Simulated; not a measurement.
The gradient vanishes at this geometry of GaBr3.

```xyz
4

Ga     0.0000     0.0000     0.0005
Br     2.2828     0.0000    -0.0002
Br    -1.1414     1.9769    -0.0002
Br    -1.1414    -1.9769    -0.0002
```
Charge 0, spin multiplicity 1.

Q: Minimum or saddle, according to PBE/def2-TZVP, restricted as run?

A: Minimum. Modes (cm⁻¹): 77, 77, 106, 217, 335, 335.
